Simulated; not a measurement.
Program: an electronic-structure code.

The input (input.yaml):

```yaml
crystal:
  periodic: [false, false, false]
  atoms:
    - { symbol: C, position_ang: [-0.368656, -0.789216, -1.002182] }
    - { symbol: C, position_ang: [0.151197, -0.022211, 0.306608] }
    - { symbol: S, position_ang: [1.151665, -1.042694, 1.358382] }
    - { symbol: O, position_ang: [-1.194941, 0.700822, 0.806783] }
    - { symbol: B, position_ang: [-0.1565, 1.51073, 0.365165] }
    - { symbol: F, position_ang: [0.104079, 2.755788, 0.18485] }
    - { symbol: H, position_ang: [0.481175, -1.179482, -1.555801] }
    - { symbol: H, position_ang: [-0.94685, -0.111285, -1.592259] }
    - { symbol: H, position_ang: [-1.070362, -1.594085, -0.637943] }
    - { symbol: H, position_ang: [1.776383, -0.017214, 2.049271] }
basis:
  gaussian: { orbitals: STO-3G }
hamiltonian:
  xc: pbe
md:
  timestep: 0.5
  n_steps: 25
  ensemble: nvt_langevin
  initial_velocities: maxwell_boltzmann
  seed: 425054
  friction: 0.02
scf:
  lower_state_search: "off"
```

Run as:

```bash
$ dft run input.yaml --threads 1 --pin off --max-ram 2048MiB --backend cpu --events-out ev --progress --plain --runs-dir out
```

What happens when this is run?

The program refused the input.

```
Error: invalid value for `md.temperature`: is required — the nvt_* ensembles, npt_langevin and the maxwell_boltzmann velocity draw need a target temperature in K
```

Time and hardware: the PBE/STO-3G dynamics run behind this (10 atoms in its input) lasted 0.04 s of wall time on one thread of Arm Neoverse N1. The host was shared with other jobs. The program was a development build.
